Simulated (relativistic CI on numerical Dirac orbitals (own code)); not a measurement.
## Line list: Forbidden lines, Rn LXXVII

These numbers are calculated, not measured: Dirac-Coulomb-Breit CI, orbitals from a KLI potential per configuration, model QED (radiative potential, 1s self-energy scaled to tabulated hydrogen-like ionisation energies), unscaled Slater integrals (own radial code, finite nucleus).

Configuration list (outside the closed core 1s2): 2s²2p⁶, 2s²2p⁵3s, 2s²2p⁵3p, 2s²2p⁵3d, 2s2p⁶3s, 2s2p⁶3p, 2s2p⁶3d, 2s²2p⁵4s, 2s²2p⁵4p, 2s²2p⁵4d, 2s²2p⁵4f, 2s²2p⁴3s², 2s²2p⁴3s3p, 2s²2p⁴3s3d, 2s²2p⁴3p², 2s2p⁶4s. Levels of other configurations are missing.

```csv
λ vac (Å),Lower,Upper,Type,A (s⁻¹),log gf
0.6365,2s²2p⁶ ¹S0 [1],2s²2p⁵4f ³F2 [73],E2,1.15e+13,-2.46
0.7427,2s²2p⁶ ¹S0 [1],2s²2p⁵4f ¹D2 [59],E2,1.91e+13,-2.10
0.7717,2s²2p⁶ ¹S0 [1],2s2p⁶3d ¹D2 [37],E2,3.41e+13,-1.82
0.7808,2s²2p⁶ ¹S0 [1],2s2p⁶3d ³D2 [35],E2,1.69e+13,-2.11
0.8034,2s²2p⁶ ¹S0 [1],2s²2p⁵3d ³P°2 [30],M2,1.49e+11,-4.14
0.8235,2s²2p⁶ ¹S0 [1],2s²2p⁵3p ³D2 [26],E2,3.00e+12,-2.82
0.9824,2s²2p⁶ ¹S0 [1],2s²2p⁵3d ¹D°2 [15],M2,4.39e+11,-3.50
1.0118,2s²2p⁶ ¹S0 [1],2s²2p⁵3p ³P2 [8],E2,2.39e+12,-2.74
1.0821,2s²2p⁶ ¹S0 [1],2s²2p⁵3p ³D2 [5],E2,2.36e+12,-2.68
1.0822,2s²2p⁶ ¹S0 [1],2s²2p⁵3p ³P1 [4],M1,1.61e+11,-4.07
1.1006,2s²2p⁶ ¹S0 [1],2s²2p⁵3s ³P°2 [2],M2,1.76e+10,-4.80
4.3212,2s²2p⁵3p ³P1 [4],2s²2p⁵3p ³P0 [21],M1,1.95e+11,-3.26
4.3877,2s²2p⁵3d ³F°4 [14],2s²2p⁵3d ³F°3 [31],M1,1.25e+11,-2.60
4.4065,2s²2p⁵3d ³F°3 [11],2s²2p⁵3d ³F°2 [28],M1,1.35e+11,-2.71
4.4078,2s²2p⁵3d ¹D°2 [15],2s²2p⁵3d ³P°2 [30],M1,7.48e+10,-2.96
4.4207,2s²2p⁵3p ³D2 [5],2s²2p⁵3p ³D1 [20],M1,1.60e+11,-2.85
4.4211,2s²2p⁵3d ³D°3 [16],2s²2p⁵3d ³F°3 [31],M1,5.34e+10,-2.96
4.4239,2s²2p⁵3s ¹P°1 [3],2s²2p⁵3s ³P°0 [18],M1,1.92e+11,-3.25
4.4266,2s²2p⁵3d ³D°3 [16],2s²2p⁵3d ³P°2 [30],M1,5.96e+10,-3.06
4.4806,2s²2p⁵3d ¹P°1 [17],2s²2p⁵3d ³P°2 [30],M1,5.60e+10,-3.07
```

Terms are leading LS components. Brackets give the number of a level in order of energy, since labels repeat. The list gives strong lines, with weight on those to low levels, among the lowest 77 of 231 levels, so that lines to higher ones, which can be the strongest, are missing. Levels whose partners in the same complex of configurations lie outside the list can be far off, and so can their lines. Rates are taken at the computed energies, electric ones in the length gauge.

At this charge energies of transitions that change n are usually good to better than 1 %, and those within a shell (Δn = 0) to a few per cent.

LS names give the leading component of a level, which can be under half, so a name can repeat, a term be missing and a line seem to break the LS rules.

The calculation behind this needed 1.1 s (wall time) on one thread (processor not recorded).
